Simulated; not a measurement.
Cs35+, 20 electrons, occupied as [Ar] 3d2. Method: scalar-relativistic Kohn-Sham, BLYP, spin-polarised, spherical densities, finite nucleus; open shells are filled with parallel spins first (spin-orbit coupling, left out, can overturn this in heavy ions); Fermi nuclear charge, rms radius 4.8041 fm; computed with a radial shooting solver on a logarithmic mesh with Libxc functionals.

Local quantities along the radius. ELF = 1/(1 + alpha^2) is the electron localisation function; alpha = (tau - tau_W)/tau_unif compares the Pauli kinetic energy density with that of the uniform gas (summed over spins); s = |grad rho|/(2 (3 pi^2)^(1/3) rho^(4/3)) is the reduced gradient; -r V(r) is the screened charge that the Kohn-Sham potential of spin up presents (atomic units). tau is taken from the large components.

r (bohr),ELF,alpha,s,-r V(r)
0.001759,0.999,0.02496,0.6268,54.65
0.001967,0.999,0.02550,0.6045,54.60
0.002183,0.999,0.02614,0.5866,54.55
0.002442,0.999,0.02700,0.5700,54.49
0.002731,0.999,0.02806,0.5561,54.43
0.00303,0.999,0.02927,0.5455,54.36
0.003389,0.999,0.03084,0.5365,54.28
0.003791,0.999,0.03276,0.5297,54.19
0.004207,0.999,0.03491,0.5255,54.09
0.004705,0.999,0.03774,0.5232,53.98
0.005263,0.998,0.04122,0.5230,53.85
0.005839,0.998,0.04519,0.5249,53.73
0.006531,0.997,0.05050,0.5292,53.57
0.007306,0.997,0.05720,0.5359,53.40
0.008106,0.996,0.06506,0.5443,53.23
0.009067,0.994,0.07591,0.5559,53.02
0.01014,0.992,0.09013,0.5702,52.80
0.01125,0.989,0.1075,0.5860,52.57
0.01259,0.983,0.1325,0.6058,52.30
0.01408,0.973,0.1668,0.6280,52.01
0.01562,0.958,0.2104,0.6506,51.71
0.01747,0.929,0.2756,0.6756,51.36
0.01954,0.881,0.3674,0.6993,50.99
0.02169,0.810,0.4847,0.7167,50.62
0.02426,0.700,0.6542,0.7249,50.19
0.02713,0.569,0.8696,0.7142,49.72
0.0301,0.455,1.094,0.6801,49.26
0.03367,0.368,1.312,0.6134,48.73
0.03766,0.328,1.430,0.5219,48.17
0.04179,0.337,1.403,0.4315,47.63
0.04674,0.394,1.241,0.3513,47.03
0.05228,0.491,1.018,0.3057,46.41
0.05801,0.598,0.8207,0.2976,45.81
0.06489,0.699,0.6568,0.3203,45.14
0.07258,0.767,0.5507,0.3679,44.45
0.08053,0.799,0.5014,0.4290,43.80
0.09007,0.798,0.5030,0.5091,43.09
0.1007,0.749,0.5793,0.5987,42.37
0.1118,0.636,0.7564,0.6786,41.71
0.125,0.441,1.125,0.7295,41.00
0.1399,0.266,1.659,0.6885,40.31
0.1552,0.199,2.005,0.5419,39.68
0.1736,0.234,1.808,0.3484,39.06
0.1942,0.389,1.253,0.2473,38.51
0.2154,0.592,0.8300,0.2613,38.02
0.241,0.752,0.5740,0.3517,37.52
0.2695,0.826,0.4586,0.4889,37.06
0.2991,0.847,0.4253,0.6540,36.68
0.3345,0.834,0.4461,0.8884,36.34
0.3741,0.782,0.5278,1.217,36.06
0.4151,0.681,0.6840,1.663,35.84
0.4643,0.494,1.011,2.404,35.66
0.5194,0.260,1.688,3.625,35.52
0.5763,0.097,3.051,5.553,35.45
0.6446,0.022,6.602,9.283,35.47
0.721,0.004,16.59,16.52,35.82
0.8,0.000,45.10,30.19,36.61
0.8948,0.000,158.6,63.62,36.59

On this mesh the ELF has minima near r = 0.038, 0.16 bohr, which separate the shells, and maxima near 0.0010 (1.00), 0.081 (0.80), 0.30 (0.85).

The calculation behind this took 0.11 s (wall time) on one thread (processor not recorded).
